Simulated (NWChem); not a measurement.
|  | SMILES | formula | geometry optimised at |
|---|---|---|---|
| A | F[C@H]1N=C[Si@@H]1F | C2H3F2NSi | B3LYP/6-31G* (spherical d) |
| B | C#C[Si](N)(F)F | C2H3F2NSi | B3LYP/6-31G* (spherical d) |
| C | C(#C)[SiH2]CF | C3H5FSi | PBE0/def2-SVP |
| D | N#CC([SiH3])(F)F | C2H3F2NSi | B3LYP/6-31G* (spherical d) |

Problem. Rank by dipole moment, lowest first, as NWChem gives it at LDA (Slater exchange, VWN5)/def2-TZVP. Flexible species stand in one conformer each, which need not be the lowest.

Solution. C (1.34 D), A (1.69 D), B (2.80 D), D (3.19 D)
